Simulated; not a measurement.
Correlation energies from several functionals, in hartree. Species: Sn4+ [Kr] 4d10; Ca [Ar] 4s2. All-electron calculation, non-relativistic Kohn-Sham, PBE, spin-polarised, spherical densities, point nucleus. Program: a radial shooting solver on a logarithmic mesh with Libxc functionals. Every spin shell is full or empty, so the densities are truly spherical. Functionals are evaluated on that one density, not self-consistently.

[
 {"functional": "PW92", "Sn4+": "-4.5805", "Ca": "-1.5764"},
 {"functional": "Chachiyo", "Sn4+": "-4.5225", "Ca": "-1.5489"},
 {"functional": "PBEsol", "Sn4+": "-2.8763", "Ca": "-0.90015"},
 {"functional": "LYP", "Sn4+": "-2.4023", "Ca": "-0.83229"},
 {"functional": "PW91", "Sn4+": "-2.7555", "Ca": "-0.84681"},
 {"functional": "AM05", "Sn4+": "-4.2724", "Ca": "-1.4325"},
 {"functional": "OP (B88)", "Sn4+": "-2.3539", "Ca": "-0.79641"},
 {"functional": "revTPSS", "Sn4+": "-2.5757", "Ca": "-0.79925"},
 {"functional": "SCAN", "Sn4+": "-2.5180", "Ca": "-0.77301"},
 {"functional": "Tao-Mo", "Sn4+": "-2.4625", "Ca": "-0.71722"}
]

Of two timed runs behind this, the shorter needed 0.22 s of wall time and the longer 0.28 s, on one thread (processor not recorded).
